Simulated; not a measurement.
All-electron atom: At in [Hg] 6p5 (the NIST ground configuration).

Calculated with a radial shooting solver on a logarithmic mesh with Libxc functionals: non-relativistic Kohn-Sham, TPSS, spin-polarised, spherical densities, point nucleus; open shells are filled with parallel spins first (spin-orbit coupling, left out, can overturn this in heavy ions); meta-GGA in the generalised Kohn-Sham scheme; relativity is left out, which matters for an element this heavy.

Energy parts (Ry):
part                        energy
total                  -42540.5649
kinetic                 42531.1082
electron-nucleus      -101132.8594
Hartree                 16828.4989
exchange-correlation     -767.3127

Orbitals (lengths in bohr, moments of r in powers of bohr; r(max) is where P^2 peaks; r(90%) holds 90 % of the orbital's charge):
\begin{tabular}{lrrrrr}
orbital & occ. & eigenvalue (Ry) & r(max) & r(90%) & <r^4> \\ \hline
1s up & 1 & -6262.425 & 0.01182 & 0.0316 & 4.509e-07 \\
1s down & 1 & -6262.424 & 0.01182 & 0.0316 & 4.509e-07 \\
2s up & 1 & -1064.645 & 0.06406 & 0.114 & 0.00007162 \\
2s down & 1 & -1064.644 & 0.06406 & 0.114 & 0.00007162 \\
2p up & 3 & -1026.474 & 0.04965 & 0.102 & 0.00004465 \\
2p down & 3 & -1026.473 & 0.04965 & 0.102 & 0.00004465 \\
3s up & 1 & -258.4017 & 0.1741 & 0.273 & 0.002369 \\
3s down & 1 & -258.4011 & 0.1741 & 0.273 & 0.002369 \\
3p up & 3 & -240.1284 & 0.1634 & 0.265 & 0.002077 \\
3p down & 3 & -240.1276 & 0.1634 & 0.265 & 0.002077 \\
3d up & 5 & -206.1354 & 0.1280 & 0.239 & 0.001355 \\
3d down & 5 & -206.1345 & 0.1280 & 0.239 & 0.001355 \\
4s up & 1 & -59.89818 & 0.3841 & 0.579 & 0.04920 \\
4s down & 1 & -59.89718 & 0.3841 & 0.579 & 0.04920 \\
4p up & 3 & -51.73341 & 0.3820 & 0.588 & 0.05189 \\
4p down & 3 & -51.73223 & 0.3820 & 0.588 & 0.05189 \\
4d up & 5 & -36.65257 & 0.3718 & 0.606 & 0.05764 \\
4d down & 5 & -36.65117 & 0.3718 & 0.606 & 0.05763 \\
4f up & 7 & -16.09739 & 0.3237 & 0.641 & 0.07315 \\
4f down & 7 & -16.09570 & 0.3237 & 0.641 & 0.07314 \\
5s up & 1 & -10.97869 & 0.8213 & 1.25 & 1.071 \\
5s down & 1 & -10.97471 & 0.8214 & 1.25 & 1.070 \\
5p up & 3 & -8.10341 & 0.8567 & 1.34 & 1.404 \\
5p down & 3 & -8.09945 & 0.8569 & 1.34 & 1.402 \\
5d up & 5 & -3.29983 & 0.9570 & 1.64 & 3.156 \\
5d down & 5 & -3.29303 & 0.9569 & 1.63 & 3.121 \\
6s up & 1 & -1.13484 & 1.946 & 3.22 & 46.47 \\
6s down & 1 & -1.08927 & 1.938 & 3.22 & 46.66 \\
6p up & 3 & -0.52640 & 2.238 & 3.96 & 108.0 \\
6p down & 2 & -0.48139 & 2.243 & 4.01 & 114.2 \\
\end{tabular}

The highest occupied level is 6p down at -6.550 eV. The density falls to 0.001 e/bohr^3 at r = 4.71 bohr. Summed over all electrons, <r^2> = 80.65 bohr^2, which gives a Langevin (diamagnetic) susceptibility term of -63.9 x 10^-6 cm^3/mol.

Cost: the run behind this took 0.23 s on one thread (processor not recorded).
